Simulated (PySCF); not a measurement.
HBr$_{3}$OSi, singlet, at a GFN2-xTB geometry; CASSCF(6,7)/STO-3G in PySCF.

A correct input:

Here is a job for PySCF.
```python
from pyscf import gto, scf, mcscf
import numpy

mol = gto.M(
    atom='''
O    -1.27973833   -0.81279587   -1.40495640
Si   -0.29606168   -0.18742314   -0.30558086
Br    0.50430445   -1.75906937    1.02344845
Br    1.30915803    0.73975028   -1.47080436
Br   -1.34287459    1.31701683    0.92641744
H    -2.08780598   -1.29312992   -1.24937027
''',
    basis='sto-3g',
    verbose=4,
)

mf = scf.RHF(mol)
mf.kernel()
mc = mcscf.CASSCF(mf, 7, 6)
mc.fix_spin_(ss=0.0)
mc.kernel()
occ = numpy.linalg.eigvalsh(mc.fcisolver.make_rdm1(mc.ci, mc.ncas, mc.nelecas))[::-1]
ss = mc.fcisolver.spin_square(mc.ci, mc.ncas, mc.nelecas)[0]
print('natural occupations', occ.round(4), ' <S^2>', round(ss, 4))
```

It converges to -7994.22169 Eh.

Edit:
```diff
 mf.kernel()
-mc = mcscf.CASSCF(mf, 7, 6)
+mc = mcscf.CASSCF(mf, 70, 6)
 mc.fix_spin_(ss=0.0)
```

Question: Predict the outcome of the edited job.

Answer: The active space reaches past the basis. The run stops with an error: `AssertionError`.

Edit:
```diff
 mf.kernel()
-mc = mcscf.CASSCF(mf, 7, 6)
+mc = mcscf.CASSCF(mf, 6, 7)
 mc.fix_spin_(ss=0.0)
```

Question: Predict the outcome of the edited job.

Answer: The numbers of orbitals and electrons are swapped; PySCF takes orbitals first. The run stops with an error: `AssertionError`.
